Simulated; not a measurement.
Problem. The mean radii <r> (bohr) of the occupied orbitals of an atom or ion are listed with their occupations. Calculated with a radial shooting solver on a logarithmic mesh with Libxc functionals: Dirac Kohn-Sham, PBE, spin-unpolarised, spherical densities, point nucleus.

orbital  occ.      <r>
1s1/2       2  0.01455
2s1/2       2  0.06040
2p1/2       2  0.04920
2p3/2       4  0.05889
3s1/2       2   0.1567
3p1/2       2   0.1475
3p3/2       4   0.1648
3d3/2       4   0.1425
3d5/2       6   0.1476
4s1/2       2   0.3323
4p1/2       2   0.3298
4p3/2       4   0.3600
4d3/2       4   0.3525
4d5/2       6   0.3611
4f5/2       3   0.3381
4f7/2       4   0.3419

Name the element and its charge. Open shells, if any, are shared by 2j + 1.

Solution. Z = 88, radium, charge +35: Ra35+ in [Kr] 4d10 4f7. The 1s radius gives Z: for a bare nucleus <r> = (2 gamma + 1)/(2Z) with gamma = sqrt(1 - (Z/c)^2), 0.01439 bohr for Z = 88, and screening makes it slightly larger (0.01455 here). The occupations add up to 53, and the charge is Z minus that.

Cost: the calculation behind this took 0.13 s of wall time on one thread (processor not recorded).
